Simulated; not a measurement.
Relaxation of Mo(CtBu)(OH)3 (C5H12MoO3) with RKS PBE-D4/def2-SVP.

```sh
$ dft run in.yaml --threads 4 --pin off --events-out ev --progress --plain --max-ram 4787MiB
```

```yaml
crystal:
  periodic: [false, false, false]
  atoms:
    - {symbol: Mo, position_ang: [-0.032520, 0.093450, -2.217730]}
    - {symbol: C, position_ang: [-0.049410, -0.232180, -0.426250]}
    - {symbol: C, position_ang: [-0.001440, -0.113570, 1.017610]}
    - {symbol: C, position_ang: [0.838640, -1.245160, 1.627460]}
    - {symbol: C, position_ang: [0.641660, 1.243730, 1.342820]}
    - {symbol: C, position_ang: [-1.429060, -0.158140, 1.582490]}
    - {symbol: H, position_ang: [0.385360, -2.208160, 1.407350]}
    - {symbol: H, position_ang: [0.907290, -1.127400, 2.706830]}
    - {symbol: H, position_ang: [1.839190, -1.228890, 1.203800]}
    - {symbol: H, position_ang: [0.704620, 1.391280, 2.419020]}
    - {symbol: H, position_ang: [0.045720, 2.038920, 0.902240]}
    - {symbol: H, position_ang: [1.639140, 1.284810, 0.913160]}
    - {symbol: H, position_ang: [-1.880370, -1.126000, 1.381350]}
    - {symbol: H, position_ang: [-2.031690, 0.608910, 1.103280]}
    - {symbol: H, position_ang: [-1.418590, 0.011040, 2.657210]}
    - {symbol: O, position_ang: [1.527830, 0.976860, -2.599270]}
    - {symbol: H, position_ang: [1.689750, 1.191990, -3.535260]}
    - {symbol: O, position_ang: [-1.424730, 1.250580, -2.536060]}
    - {symbol: H, position_ang: [-1.604050, 1.516030, -3.455000]}
    - {symbol: O, position_ang: [-0.152990, -1.644970, -2.942540]}
    - {symbol: H, position_ang: [-0.194350, -2.523120, -2.552520]}
basis:
  gaussian: {orbitals: def2-SVP}
hamiltonian: {xc: pbe, dispersion: d4}
scf: {lower_state_search: "off"}
output: {orbitals: {seedname: orbitals}}
relax: {f_tol: 0.02, max_steps: 100}
```

It took 44 s on 4 threads of Arm Neoverse N1 on a shared host.

Positions (Å) and forces (eV/Å) at steps 1, 2, 3, 4, 5, 6, 7, 9 of 9:

```xyz
21
step=1 energy=-13358.6027 eV
Mo   -0.033    0.093   -2.218   -0.439   -3.519    3.420
C    -0.049   -0.232   -0.426    0.166    1.274   -3.824
C    -0.001   -0.114    1.018   -0.001   -0.077    0.970
C     0.839   -1.245    1.627   -0.262    0.343   -0.299
C     0.642    1.244    1.343   -0.183   -0.406   -0.190
C    -1.429   -0.158    1.582    0.426    0.010   -0.281
H     0.385   -2.208    1.407   -0.248   -0.690   -0.103
H     0.907   -1.127    2.707    0.061    0.049    0.737
H     1.839   -1.229    1.204    0.706   -0.054   -0.215
H     0.705    1.391    2.419    0.054    0.124    0.744
H     0.046    2.039    0.902   -0.326    0.596   -0.221
H     1.639    1.285    0.913    0.676    0.125   -0.222
H    -1.880   -1.126    1.381   -0.377   -0.632   -0.098
H    -2.032    0.609    1.103   -0.484    0.496   -0.228
H    -1.419    0.011    2.657   -0.023    0.107    0.736
O     1.528    0.977   -2.599    2.096    1.057    0.131
H     1.690    1.192   -3.535    0.059   -0.055   -0.273
O    -1.425    1.251   -2.536   -1.796    1.309    0.172
H    -1.604    1.516   -3.455   -0.058   -0.056   -0.290
O    -0.153   -1.645   -2.943   -0.022    0.313   -1.203
H    -0.194   -2.523   -2.553   -0.024   -0.313    0.537
21
step=2 energy=-13359.1411 eV
Mo   -0.044    0.029   -2.215    0.001   -0.352    0.737
C    -0.037   -0.166   -0.466    0.000    0.165   -1.422
C     0.006   -0.074    1.003   -0.007   -0.103    0.557
C     0.844   -1.230    1.595   -0.075    0.131   -0.156
C     0.654    1.282    1.367   -0.085   -0.150   -0.090
C    -1.432   -0.140    1.566    0.142    0.046   -0.145
H     0.391   -2.205    1.355   -0.068   -0.182   -0.040
H     0.903   -1.136    2.693    0.012    0.014    0.194
H     1.867   -1.215    1.186    0.199   -0.014   -0.050
H     0.711    1.399    2.463    0.014    0.034    0.188
H     0.061    2.111    0.948   -0.077    0.174   -0.034
H     1.671    1.344    0.947    0.187    0.047   -0.045
H    -1.896   -1.114    1.339   -0.100   -0.161   -0.037
H    -2.057    0.651    1.119   -0.132    0.130   -0.037
H    -1.421   -0.005    2.662   -0.003    0.022    0.186
O     1.594    0.940   -2.506    0.632    0.187   -0.033
H     1.835    1.099   -3.445   -0.151   -0.095    0.117
O    -1.508    1.209   -2.474   -0.599    0.277    0.064
H    -1.753    1.425   -3.399    0.137   -0.131    0.034
O    -0.166   -1.662   -3.070   -0.021    0.103   -0.197
H    -0.223   -2.542   -2.668   -0.007   -0.142    0.210
21
step=3 energy=-13359.2135 eV
Mo   -0.038    0.059   -2.219   -0.001    0.002   -0.305
C    -0.031   -0.125   -0.501    0.002    0.022    0.184
C     0.008   -0.063    0.986    0.002    0.007    0.155
C     0.850   -1.232    1.551   -0.036    0.020   -0.026
C     0.657    1.289    1.375    0.004   -0.011   -0.010
C    -1.437   -0.130    1.537    0.015   -0.019   -0.008
H     0.403   -2.212    1.284    0.014    0.032    0.004
H     0.899   -1.165    2.659   -0.001   -0.012   -0.045
H     1.886   -1.205    1.155   -0.042    0.009    0.006
H     0.712    1.384    2.481   -0.002   -0.001   -0.032
H     0.065    2.139    0.978    0.016   -0.040    0.025
H     1.683    1.368    0.962   -0.030   -0.007    0.020
H    -1.918   -1.096    1.278    0.015    0.045    0.007
H    -2.061    0.688    1.120    0.047   -0.046    0.017
H    -1.426   -0.033    2.645   -0.008   -0.010   -0.052
O     1.661    0.921   -2.466    0.084   -0.003   -0.086
H     1.901    1.048   -3.410   -0.092   -0.026    0.081
O    -1.578    1.186   -2.440   -0.105    0.010   -0.048
H    -1.831    1.350   -3.375    0.116   -0.060    0.073
O    -0.174   -1.657   -3.032   -0.012   -0.079    0.019
H    -0.231   -2.514   -2.568    0.013    0.167    0.020
21
step=4 energy=-13359.1933 eV rejected
Mo   -0.036    0.061   -2.226   -0.019    0.097   -0.125
C    -0.010   -0.043   -0.495   -0.018   -0.242    0.046
C     0.014   -0.035    1.001   -0.026   -0.132   -0.229
C     0.843   -1.229    1.519    0.091    0.006    0.010
C     0.664    1.295    1.439   -0.023    0.018    0.068
C    -1.434   -0.132    1.524   -0.038    0.106    0.029
H     0.390   -2.199    1.229   -0.018    0.032   -0.026
H     0.900   -1.197    2.627    0.004   -0.015    0.001
H     1.875   -1.196    1.117    0.010   -0.013    0.011
H     0.707    1.351    2.547    0.008    0.018    0.013
H     0.074    2.156    1.066    0.019    0.021    0.009
H     1.693    1.382    1.039   -0.006    0.006    0.005
H    -1.913   -1.086    1.224    0.039    0.008   -0.017
H    -2.047    0.699    1.123   -0.036   -0.002    0.026
H    -1.442   -0.072    2.633   -0.021   -0.005    0.010
O     1.686    0.843   -2.557   -0.010    0.264    0.035
H     1.821    1.086   -3.499    0.016   -0.158   -0.004
O    -1.629    1.099   -2.494    0.075    0.259    0.033
H    -1.753    1.370   -3.429   -0.051   -0.159   -0.001
O    -0.187   -1.680   -2.972    0.027    0.116    0.002
H    -0.217   -2.472   -2.414   -0.022   -0.224    0.103
21
step=5 energy=-13359.2266 eV
Mo   -0.037    0.070   -2.224    0.005    0.015    0.006
C    -0.025   -0.096   -0.499   -0.008   -0.005    0.018
C     0.009   -0.055    0.991    0.005   -0.002   -0.002
C     0.848   -1.233    1.537    0.000   -0.002   -0.007
C     0.659    1.289    1.397    0.001    0.007    0.010
C    -1.436   -0.131    1.534   -0.005    0.002   -0.002
H     0.399   -2.208    1.258    0.004    0.014   -0.006
H     0.899   -1.182    2.646   -0.001   -0.008   -0.020
H     1.882   -1.201    1.140   -0.013    0.001    0.001
H     0.712    1.373    2.503   -0.001   -0.005   -0.005
H     0.068    2.142    1.008    0.009   -0.008    0.013
H     1.686    1.370    0.987   -0.010   -0.001    0.012
H    -1.916   -1.092    1.258    0.008    0.014   -0.002
H    -2.056    0.691    1.123    0.008   -0.011    0.008
H    -1.434   -0.049    2.642   -0.001   -0.007   -0.018
O     1.670    0.912   -2.495   -0.005    0.019   -0.026
H     1.874    1.042   -3.446   -0.021   -0.021    0.006
O    -1.596    1.169   -2.457    0.000    0.026   -0.030
H    -1.802    1.335   -3.402    0.024   -0.038    0.021
O    -0.177   -1.658   -3.006   -0.002   -0.066    0.027
H    -0.227   -2.487   -2.495    0.003    0.075   -0.003
21
step=6 energy=-13359.2298 eV
Mo   -0.033    0.089   -2.216    0.012   -0.050   -0.278
C    -0.019   -0.063   -0.492    0.000    0.055    0.148
C     0.012   -0.044    0.999   -0.008    0.003   -0.007
C     0.848   -1.232    1.523    0.004    0.001    0.006
C     0.660    1.292    1.435    0.000   -0.001    0.014
C    -1.435   -0.131    1.535   -0.003    0.005    0.015
H     0.399   -2.202    1.228    0.000    0.012   -0.012
H     0.898   -1.202    2.632    0.001   -0.008   -0.010
H     1.883   -1.195    1.128   -0.005    0.000   -0.003
H     0.705    1.354    2.543   -0.001   -0.005   -0.004
H     0.075    2.154    1.060    0.007   -0.011    0.007
H     1.691    1.379    1.037   -0.010    0.000    0.005
H    -1.914   -1.085    1.237    0.007    0.009   -0.005
H    -2.053    0.700    1.144    0.007   -0.005    0.001
H    -1.435   -0.076    2.645   -0.005   -0.006   -0.008
O     1.669    0.918   -2.542    0.024    0.032   -0.007
H     1.845    1.007   -3.504   -0.010   -0.007    0.056
O    -1.596    1.168   -2.503   -0.019    0.030   -0.022
H    -1.783    1.280   -3.461    0.013   -0.013    0.076
O    -0.169   -1.646   -2.976   -0.036   -0.076    0.020
H    -0.246   -2.465   -2.454    0.023    0.036    0.008
21
step=7 energy=-13359.2355 eV
Mo   -0.031    0.089   -2.228   -0.016   -0.025    0.066
C    -0.014   -0.030   -0.498    0.011    0.045    0.009
C     0.014   -0.028    0.995    0.004   -0.006   -0.049
C     0.845   -1.230    1.495    0.013   -0.017    0.017
C     0.663    1.295    1.462   -0.006   -0.004    0.006
C    -1.434   -0.126    1.524   -0.023    0.003    0.011
H     0.393   -2.191    1.175    0.001    0.010   -0.006
H     0.893   -1.227    2.604   -0.002   -0.004   -0.012
H     1.880   -1.187    1.102    0.006    0.000   -0.002
H     0.702    1.334    2.572   -0.002   -0.006   -0.013
H     0.082    2.167    1.102    0.004   -0.003    0.002
H     1.696    1.388    1.072   -0.001    0.002    0.000
H    -1.914   -1.072    1.201    0.004    0.011   -0.002
H    -2.050    0.715    1.149   -0.003    0.000    0.003
H    -1.440   -0.096    2.635    0.001   -0.002   -0.012
O     1.669    0.920   -2.560   -0.011    0.001   -0.016
H     1.842    0.995   -3.523    0.018    0.008    0.008
O    -1.600    1.163   -2.509    0.017   -0.007   -0.043
H    -1.791    1.254   -3.468   -0.017    0.014    0.028
O    -0.175   -1.671   -2.933   -0.007   -0.065    0.039
H    -0.232   -2.463   -2.367    0.008    0.045   -0.035
21
step=9 energy=-13359.2373 eV
Mo   -0.033    0.089   -2.230   -0.005   -0.020    0.004
C    -0.009    0.007   -0.499    0.003    0.002    0.001
C     0.015   -0.013    0.992    0.002   -0.013    0.008
C     0.841   -1.230    1.469    0.007   -0.001   -0.003
C     0.669    1.297    1.489   -0.007   -0.004    0.005
C    -1.435   -0.117    1.516   -0.012    0.012    0.000
H     0.389   -2.180    1.119    0.003    0.008    0.002
H     0.881   -1.257    2.578   -0.003    0.002   -0.010
H     1.878   -1.179    1.084    0.002   -0.005    0.003
H     0.703    1.311    2.599    0.000    0.000   -0.007
H     0.093    2.179    1.146    0.002   -0.002    0.001
H     1.704    1.394    1.104    0.000   -0.002   -0.001
H    -1.920   -1.050    1.164    0.006    0.009    0.001
H    -2.044    0.739    1.162   -0.002   -0.005    0.005
H    -1.443   -0.118    2.627    0.002    0.001   -0.011
O     1.663    0.923   -2.583   -0.002   -0.001   -0.006
H     1.841    0.982   -3.546   -0.002    0.001    0.005
O    -1.608    1.150   -2.526    0.001   -0.005   -0.010
H    -1.812    1.230   -3.483    0.001    0.001    0.005
O    -0.166   -1.691   -2.885    0.003    0.015    0.018
H    -0.207   -2.466   -2.296    0.000    0.005   -0.012
```

In the def2 sets Mo takes a core potential; there is no spin–orbit coupling. The restricted singlet is unstable towards broken spin symmetry in Hartree–Fock (as tested in another run); at PBE-D4/def2-SVP this wasn't settled. The relaxation made no stability test and no search for a lower SCF solution.
